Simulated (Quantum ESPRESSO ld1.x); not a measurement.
The numbers below are computed, except where a source is named.
All-electron atom: Dy2+ in [Kr] 4d10 4f10 5s2 5p5.5 5f0.5 (fractional occupations, a model configuration). Level of theory: scalar-relativistic Kohn-Sham, LDA (Slater exchange, Perdew-Zunger correlation), spin-polarised, spherical densities, point nucleus; open shells are filled with parallel spins first (ld1.x of Quantum ESPRESSO 7.5).

Normalised radial functions P(r) = r R(r), r in bohr:

```
   r/bohr * 4f up, o 5f down (the largest magnitude, 1.09, reaches the edge; | marks zero, & curves that meet)
 0.003287                             &
 0.004527                             &
 0.006285                             &
 0.008724                             &
  0.01201                             &
  0.01668                             &
  0.02297                             &
  0.03188                             &
  0.04426                             &
  0.06095                             o*
  0.08461                             o*
   0.1165                             o  *
   0.1618                             |o     *
   0.2245                             |o           *
   0.3092                             | o                 *
   0.4293                             |  o                      *
   0.5912                             |  o                       *
   0.8207                             | o                    *
    1.139                             |o               *
    1.569                            o|         *
    2.178                          o  |    *
    2.999                       o     | *
    4.163                    o        |*
     5.78                  o          *
    7.959                    o        *
    11.05                         o   *
    15.22                            o*
    21.12                             &
```

4f up: eigenvalue -23.062 eV, 0 radial nodes, <r> = 0.843 bohr, 90 % of the charge inside 1.46 bohr. 5f down (empty): eigenvalue -5.194 eV, 1 radial node at r = 1.36 bohr, <r> = 6.52 bohr, 90 % of the charge inside 9.55 bohr.

The calculation behind this took 0.84 s on one thread (processor not recorded).
